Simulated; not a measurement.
`C[SiH2][AlH][S][AlH2]` and `C[SiH2][AlH][CH2]Cl` differ in one atom or group.

PBE0-D4/def2-TZVP geometries, multiplicity 1. Each molecule was computed in one conformer, which needn't be the lowest. `C[SiH2][AlH][CH2]Cl` holds a close contact that its SMILES doesn't draw: Cl···Al 2.46 Å.

| property | `C[SiH2][AlH][S][AlH2]` |
| --- | --- |
| zero-point energy (PBE0-D4/def2-TZVP) / kJ/mol | 202.1 |
| HOMO energy (PBE/def2-TZVPP) / eV | -6.22 |
| HOMO energy (PBE0/def2-TZVPP) / eV | -7.28 |
| HOMO energy (ωB97M-V/def2-TZVPP) / eV | -9.24 |
| size of the dipole moment (ωB97M-V/def2-TZVPP) / D | 1.48 |
| HOMO–LUMO gap (B3LYP/def2-TZVPP) / eV | 5.03 |

**Question.** What does the change do to each property? (Estimate.)

**Answer.** The calculation gave: 
```json
{"property": "zero-point energy (PBE0-D4/def2-TZVP) / kJ/mol", "`C[SiH2][AlH][CH2]Cl`": "232.0", "shift": "29.9"}
{"property": "HOMO energy (PBE/def2-TZVPP) / eV", "`C[SiH2][AlH][CH2]Cl`": "-6.07", "shift": "0.15"}
{"property": "HOMO energy (PBE0/def2-TZVPP) / eV", "`C[SiH2][AlH][CH2]Cl`": "-7.17", "shift": "0.11"}
{"property": "HOMO energy (ωB97M-V/def2-TZVPP) / eV", "`C[SiH2][AlH][CH2]Cl`": "-9.17", "shift": "0.07"}
{"property": "size of the dipole moment (ωB97M-V/def2-TZVPP) / D", "`C[SiH2][AlH][CH2]Cl`": "1.90", "shift": "0.42"}
{"property": "HOMO–LUMO gap (B3LYP/def2-TZVPP) / eV", "`C[SiH2][AlH][CH2]Cl`": "5.79", "shift": "0.76"}
```

With PBE0 the HOMO rises by 0.11 eV and the LUMO rises by 0.91 eV, so the gap widens by about 0.80 eV. PBE moves the HOMO by 0.15 eV and ωB97M-V by 0.07 eV. Dipoles are sizes alone; their direction can turn.

Positive LUMOs are unbound, so they and the gaps depend on the basis.

B3LYP here is the variant with VWN-RPA as its local correlation; programs differ in this.

Wall times of runs on species here (13 atoms): PBE0-D4/def2-TZVPP single point (2 runs), 4.6 to 6 s each; B97M-V/def2-TZVPP single point (2 runs), 14 s each; wB97M-V/def2-TZVPP single point (2 runs), 16 to 20 s each; PBE0-D4/def2-TZVP relaxation (2 runs), 2.4 to 2.5 min each; PBE0-D4/def2-TZVP vibrational analysis (2 runs), 3.6 to 4.6 min each. They ran on 4 threads of Arm Neoverse V1 or Arm Neoverse V2. The hosts were shared, so the times are rough. The program was a development build.
